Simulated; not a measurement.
Isolated molecules relaxed with PBE0-D4/def2-TZVP; ΔE leaves out vibrations. CCSD(T)/CBS adds triple-zeta CCSD(T) − MP2 to the extrapolated MP2 energy (def2 sets, frozen cores). This one scheme is used for every species. Functionals use def2-TZVPP. Each species was taken in one conformer, which may not be the lowest.

`N=C(F)[SiH3]` + `CNB[SiH3]` → `CN([SiH3])B[SiH3]` + `N=CF`  (ligand exchange at the Si–C bond)

| species | r2SCAN energy (Eh) |
| --- | --- |
| `N=C(F)[SiH3]` | -484.54376 |
| `CNB[SiH3]` | -411.97985 |
| `CN([SiH3])B[SiH3]` | -702.66346 |
| `N=CF` | -193.87162 |

Task: Work out ΔE.

Result: ΔE = (-702.66346) + (-193.87162) − (-484.54376) − (-411.97985) = -0.01147 Eh = -30.1 kJ/mol. CCSD(T)/CBS gives -38.6 kJ/mol.

Largest T1 diagnostic among the species: 0.014.

From PBE to PBE0 (25 % exact exchange), in def2-TZVPP and without D4, ΔE moves by −7.1 kJ/mol. The D4 term adds −10.5 kJ/mol with B3LYP and −5.8 kJ/mol with PBE0; it sums over pairs of atoms, weighted by their polarisabilities, and B3LYP, whose exchange is more repulsive, gets the larger term.

B3LYP here is the variant with VWN-RPA as its local correlation; programs differ in this.

Wall times of runs on species here (5 to 15 atoms): PBE0-D4/def2-TZVPP single point (4 runs), 0.75 to 4.3 s each; CCSD(T)/def2-TZVPP single point (4 runs), 5.5 s to 9.9 min each. They ran on 2 to 4 threads of various AMD EPYC and Arm Neoverse processors. The hosts were shared, and the program was a development build.
